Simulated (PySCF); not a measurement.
Isomers of C8H15P, mass 142.091 u with the commonest isotopes. Computed with PBE0/pcSseg-1 in PySCF (dipole) on a GFN2-xTB geometry, gas phase. One conformer each, none proved a minimum here; rigid rotors.

Task: Order these by rotational constant A, largest first.
A. `[CH:1]#[C:2][CH2:3][P:4](=[CH2:5])([CH2:6][CH3:7])[CH2:8][CH3:9]` with C2–C3–P4–C5 -148°, C3–P4–C6–C7 -69°, C3–P4–C8–C9 -59°
B. `[CH2:1]=[CH:2][P:3]([CH:4]([CH3:5])[CH3:6])[CH:7]1[CH2:8][CH2:9]1` with C1–C2–P3–C4 127°, C2–P3–C4–C5 166°, C2–P3–C7–C8 87°
C. `C1C[C@H]2CCC[C@@H](C1)P2`
D. `[CH3:1][CH:2]([CH3:3])/[CH:4]=[P:5]\[CH:6]1[CH2:7][CH2:8][CH2:9]1` with C1–C2–C4–P5 119°, C4–P5–C6–C7 -177°, P5–C6–C7–C8 129°, C6–C7–C8–C9 -9°, C7–C8–C9–C6 9°, P5–C6–C9–C8 -127°
E. `[CH3:1][CH2:2][CH2:3][PH:4][C:5]1=[CH:6][CH2:7][CH2:8][CH2:9]1` with C1–C2–C3–P4 -178°, C2–C3–P4–C5 -167°, C3–P4–C5–C6 115°, C5–C6–C7–C8 13°, C6–C7–C8–C9 -21°, C7–C8–C9–C5 21°, P4–C5–C9–C8 172°

Result: E (3098 MHz), D (2364 MHz), C (1708 MHz), B (1570 MHz), A (1418 MHz).

Task: Order these by rotational constant B, smallest first.
A. `P1[C@H]2CCC[C@@H]1CCC2`
B. `[CH2:1]=[CH:2][P:3]([CH:4]([CH3:5])[CH3:6])[CH:7]1[CH2:8][CH2:9]1` with C1–C2–P3–C4 127°, C2–P3–C4–C5 166°, C2–P3–C7–C8 87°
C. `[CH3:1][CH:2]([CH3:3])/[CH:4]=[P:5]\[CH:6]1[CH2:7][CH2:8][CH2:9]1` with C1–C2–C4–P5 119°, C4–P5–C6–C7 -177°, P5–C6–C7–C8 129°, C6–C7–C8–C9 -9°, C7–C8–C9–C6 9°, P5–C6–C9–C8 -127°
D. `[CH3:1][CH2:2][CH2:3][PH:4][C:5]1=[CH:6][CH2:7][CH2:8][CH2:9]1` with C1–C2–C3–P4 -178°, C2–C3–P4–C5 -167°, C3–P4–C5–C6 115°, C5–C6–C7–C8 13°, C6–C7–C8–C9 -21°, C7–C8–C9–C5 21°, P4–C5–C9–C8 172°

Result: D (590.5 MHz), C (762.6 MHz), B (1209 MHz), A (1486 MHz).

Task: Order these by out-of-plane moment Σ m c² = (Ia + Ib − Ic)/2, largest first.
A. `C1C[C@H]2CCC[C@@H](C1)P2`
B. `[CH3:1][CH:2]([CH3:3])/[CH:4]=[P:5]\[CH:6]1[CH2:7][CH2:8][CH2:9]1` with C1–C2–C4–P5 119°, C4–P5–C6–C7 -177°, P5–C6–C7–C8 129°, C6–C7–C8–C9 -9°, C7–C8–C9–C6 9°, P5–C6–C9–C8 -127°
C. `[CH:1]#[C:2][CH2:3][P:4](=[CH2:5])([CH2:6][CH3:7])[CH2:8][CH3:9]` with C2–C3–P4–C5 -148°, C3–P4–C6–C7 -69°, C3–P4–C8–C9 -59°
D. `[CH3:1][CH2:2][CH2:3][PH:4][C:5]1=[CH:6][CH2:7][CH2:8][CH2:9]1` with C1–C2–C3–P4 -178°, C2–C3–P4–C5 -167°, C3–P4–C5–C6 115°, C5–C6–C7–C8 13°, C6–C7–C8–C9 -21°, C7–C8–C9–C5 21°, P4–C5–C9–C8 172°
E. `[CH2:1]=[CH:2][P:3]([CH:4]([CH3:5])[CH3:6])[CH:7]1[CH2:8][CH2:9]1` with C1–C2–P3–C4 127°, C2–P3–C4–C5 166°, C2–P3–C7–C8 87°

Result: A (137.27 u·Å²), C (120.51 u·Å²), B (64.76 u·Å²), D (54.07 u·Å²), E (29.65 u·Å²).

```json
{"SMILES": "CC(C)/C=P\\C1CCC1", "point group": "C1", "Ia (u·Å²)": "213.80", "Ib (u·Å²)": "662.73", "Ic (u·Å²)": "747.02", "κ": "-0.90", "μa (D)": "0.44", "μb (D)": "1.60", "μc (D)": "0.77"}
{"SMILES": "C1C[C@H]2CCC[C@@H](C1)P2", "point group": "Cs", "Ia (u·Å²)": "295.81", "Ib (u·Å²)": "340.13", "Ic (u·Å²)": "361.40", "κ": "-0.44", "μa (D)": "0.70", "μb (D)": "0.00", "μc (D)": "1.25"}
{"SMILES": "C=CP(C(C)C)C1CC1", "point group": "C1", "Ia (u·Å²)": "321.96", "Ib (u·Å²)": "418.14", "Ic (u·Å²)": "680.81", "κ": "0.13", "μa (D)": "0.04", "μb (D)": "0.11", "μc (D)": "1.17"}
{"SMILES": "C#CCP(=C)(CC)CC", "point group": "C1", "Ia (u·Å²)": "356.33", "Ib (u·Å²)": "409.78", "Ic (u·Å²)": "525.10", "κ": "0.19", "μa (D)": "2.38", "μb (D)": "1.28", "μc (D)": "1.46"}
{"SMILES": "CCCPC1=CCCC1", "point group": "C1", "Ia (u·Å²)": "163.14", "Ib (u·Å²)": "855.86", "Ic (u·Å²)": "910.87", "κ": "-0.97", "μa (D)": "0.17", "μb (D)": "0.96", "μc (D)": "0.82"}
```

Timing: 5 timed runs behind this (PBE0/pcSseg-1 NMR shielding; inputs of 24 atoms) needed 51 s to 2.5 min of wall time each (median 60 s), on one thread of Arm Neoverse V1 or Intel Xeon Platinum 8488C (where recorded). Some hosts were shared, so the times are rough.
